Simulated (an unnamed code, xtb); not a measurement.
# Two isomers of C3H6N2SSi

Structure X is `[SiH3]Sc1ncc[nH]1`, a singlet and structure Y is `S[SiH2]n1ccnc1`, a singlet. Both are isolated molecules in the gas phase, relaxed with PBE-D3(BJ)/def2-SVP; the shapes shown needn't be the lowest conformers.

X (Å):

```yaml
atoms:
  - { symbol: C, position_ang: [-0.1590, 1.6784, -0.3258] }
  - { symbol: C, position_ang: [0.8946, 1.1146, 1.4701] }
  - { symbol: C, position_ang: [1.3467, 2.3825, 1.1479] }
  - { symbol: N, position_ang: [-0.0391, 0.6885, 0.5487] }
  - { symbol: N, position_ang: [0.6609, 2.7303, -0.0072] }
  - { symbol: S, position_ang: [-1.2345, 1.6517, -1.7232] }
  - { symbol: Si, position_ang: [-2.0066, -0.3481, -1.2926] }
  - { symbol: H, position_ang: [-2.9692, -0.5172, -2.4383] }
  - { symbol: H, position_ang: [-2.7586, -0.3954, 0.0008] }
  - { symbol: H, position_ang: [-0.9400, -1.3948, -1.3797] }
  - { symbol: H, position_ang: [1.1937, 0.4872, 2.3183] }
  - { symbol: H, position_ang: [2.0723, 3.0537, 1.6178] }
  - { symbol: H, position_ang: [0.7476, 3.6045, -0.5258] }
```

Y (Å):

```csv
atom,x (Å),y (Å),z (Å)
C,-1.3816,-0.5684,-1.8979
C,-2.4748,-1.0731,-1.2182
C,-0.7958,-1.3683,0.0839
N,-0.2855,-0.7580,-1.0575
N,-2.0959,-1.5682,0.0139
S,1.6142,1.7349,-1.9467
Si,1.4197,-0.3247,-1.3734
H,1.1009,2.2115,-0.7766
H,1.9539,-1.0888,-2.5444
H,2.1212,-0.6788,-0.0982
H,-1.2790,-0.0842,-2.8752
H,-3.5195,-1.1023,-1.5536
H,-0.1479,-1.6401,0.9288
```

Problem. Estimate E(Y) − E(X) at the level CCSD(T)/def2-SVP + ΔMP2/def2-TZVPP.

Solution. Calculated at CCSD(T)/def2-SVP + ΔMP2/def2-TZVPP: E(Y) − E(X) = −0.915 eV, so structure Y lies lower.

How the difference moves with the method:

```tsv
level	geometry	E(Y) − E(X) (eV)	departure from the last row (eV)	job, with rough time for the two
PBE-D3(BJ)/def2-SVP	PBE-D3(BJ)/def2-SVP	−0.632	+0.283	optimisation, 38 s
HF/def2-SVP	PBE-D3(BJ)/def2-SVP	−0.939	−0.023	part of the CCSD(T) run
MP2/def2-SVP	PBE-D3(BJ)/def2-SVP	−0.773	+0.142	part of the CCSD(T) run
CCSD(T)/def2-SVP	PBE-D3(BJ)/def2-SVP	−0.798	+0.118	single point
CCSD(T)/def2-SVP + ΔMP2/def2-TZVPP	PBE-D3(BJ)/def2-SVP	−0.915		single point, 56 s
```

As drawn, Y has 1 N–Si, 1 S–H, 1 C–H in place of 1 C–S, 1 Si–H, 1 N–H.

None of the levels shown reverses the order. The largest departure from CCSD(T)/def2-SVP + ΔMP2/def2-TZVPP is that of PBE-D3(BJ)/def2-SVP, 0.283 eV. Levels run at GFN2-xTB geometries aren't shown. The last row adds to CCSD(T) the change of the MP2 difference between the two basis sets, here −0.118 eV.

With thermal terms from frequencies at re-optimised GFN2-xTB minima (ideal gas, soft modes damped towards free rotors, one conformer each, 298.15 K, 1 atm): on the last row, ΔE + ΔZPE = −0.953, ΔH = −0.934, ΔG = −0.988 eV.

The correlated steps freeze 15 core orbitals. Codes used: unnamed code, xtb 6.7.1; the last row on 4 threads of Arm Neoverse V2 on a shared host.

Wall time of the runs with 13 atoms in the input: unnamed code (10 runs), 0.18 to 23 s each. They ran on 4 threads of Arm Neoverse V2. Each time covers all that its run computed. The machines were shared, and the unnamed code was a development build.
